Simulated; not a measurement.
A set of 12 reactions (ligand exchange), with CCSD(T)/CBS values in kJ/mol:

```json
{"reaction": "`C=C[SiH2]O[SiH2]F` + H₂Se → `F[SiH2][SeH]` + `C=C[SiH2]O`", "ΔE": "65.4"}
{"reaction": "`[BH2][AlH][O]C` + H–F → `C[O][AlH][F]` + BH₃", "ΔE": "-219.7"}
{"reaction": "`CB(F)[SiH3]` + HCl → `CB([SiH3])Cl` + H–F", "ΔE": "37.9"}
{"reaction": "`CC[N](C)[Hf]([OH])([OH])[F]` + NH₃ → `[NH2][Hf]([OH])([OH])[F]` + `CCNC`", "ΔE": "2.4"}
{"reaction": "`C[SiH](F)[SiH2]F` + `CO[SiH2]S` → `CO[SiH2]S[SiH2]F` + `C[SiH2]F`", "ΔE": "-93.5"}
{"reaction": "`C=COC(=O)[SiH3]` + HCl → `[SiH3]Cl` + `C=COC=O`", "ΔE": "-95.7"}
{"reaction": "`C[SiH](Cl)[SiH2]O` + `OC=S` → `C[SiH](Cl)OC=S` + `O[SiH3]`", "ΔE": "-105.2"}
{"reaction": "`[NH2][SnH]([OH])[CH]=O` + H₂S → `[NH2][SnH]([OH])[SH]` + `C=O`", "ΔE": "-91.9"}
{"reaction": "`C=C[SiH2]O[SiH](F)F` + `C=C=N` → `C=C=N[SiH](F)F` + `C=C[SiH2]O`", "ΔE": "68.9"}
{"reaction": "`FB1CC1[SiH3]` + `[OH][SnH3]` → `[SiH3][O][SnH3]` + `FB1CC1`", "ΔE": "-89.4"}
{"reaction": "`BSBC` + PH₃ → `CBP` + `BS`", "ΔE": "42.8"}
{"reaction": "`C[S][Ga]([F])[F]` + H–F → `[F][Ga]([F])[F]` + CH₃SH", "ΔE": "29.8"}
```

Program: an electronic-structure code. Geometries: PBE0-D4/def2-TZVP. ΔE: electronic, gas phase. CCSD(T)/CBS is the MP2 limit (def2-TZVPP, def2-QZVPP) plus CCSD(T) − MP2 in def2-TZVPP, frozen cores. This one scheme is used for every species. Functionals use def2-TZVPP. B3LYP here is the variant with VWN-RPA as its local correlation; programs differ in this. Elements past krypton have def2 core potentials. For Ga, Hf, Se, Sn outer-core shells are correlated without core-valence functions, which leaves a few kJ/mol of doubt a bond. Scalar relativity is left out up to krypton. One conformer a species, not always the lowest.

Problem. Give the mean, mean absolute and largest difference (level minus CCSD(T)/CBS, kJ/mol) for: PBE-D4, B3LYP-D4, ωB97M-V, B2PLYP, PBE, r2SCAN, B3LYP, HF/def2-TZVPP, CCSD/def2-TZVPP, CCSD(T)/def2-TZVPP, HF/def2-QZVPP, MP2/def2-QZVPP, SCS-MP2/def2-QZVPP, MP2/CBS(def2). (Best estimate.)

Solution. The program gave:
```
             level  mean  mean absolute  largest
            PBE-D4   5.1           10.5     28.6
          B3LYP-D4   0.8            3.7      9.3
           ωB97M-V  -1.1            3.3     -9.0
            B2PLYP  -2.2            5.5    -14.8
               PBE   3.9           12.1     27.7
            r2SCAN  -0.4            4.8     -8.6
             B3LYP  -1.0            7.3     16.3
     HF/def2-TZVPP  -8.1           16.7    -28.5
   CCSD/def2-TZVPP  -0.3            4.3    -15.0
CCSD(T)/def2-TZVPP   0.7            3.2    -11.9
     HF/def2-QZVPP  -8.7           17.9    -32.2
    MP2/def2-QZVPP  -3.9            5.5    -11.0
SCS-MP2/def2-QZVPP  -4.1            5.8    -13.1
     MP2/CBS(def2)  -4.1            5.8    -11.3
```

The largest T1 diagnostic in the set is 0.018, for `OC=S` (customary mark 0.02).

CCSD(T)/CBS is a level of theory with its own doubt, and the functionals carry their triple-zeta basis error, so these figures describe this set and don't rank the functionals.

Wall-clock times of runs on species here (2 to 18 atoms): PBE-D4/def2-TZVPP single point (44 runs), 0.2 to 5.5 s each on 2 to 4 threads, plus one NVIDIA H100 GPU for 4 of the runs; B3LYP-D4/def2-TZVPP single point (44 runs), 0.25 to 10 s each on 2 to 4 threads, plus one NVIDIA H100 GPU for 4 of the runs; wB97M-V/def2-TZVPP single point (44 runs), 0.55 to 23 s each on 2 to 4 threads, plus one NVIDIA H100 GPU for 4 of the runs; CCSD(T)/def2-QZVPP single point (16 runs), 0.75 s to 3.9 min each on 2 to 4 threads, plus one NVIDIA H100 GPU for 2 of the runs; MP2/def2-QZVPP single point (28 runs), 2.7 to 56 s each on 2 to 4 threads, plus one NVIDIA H100 GPU for 4 of the runs; PBE0-D4/def2-TZVP vibrational analysis (36 runs), 1.2 s to 7.9 min each on 2 to 4 threads, plus one NVIDIA H100 GPU for 2 of the runs. They ran on various AMD EPYC, Arm Neoverse and Intel Xeon processors (where recorded). Some hosts and some GPUs were shared with other jobs. The program was a development build.
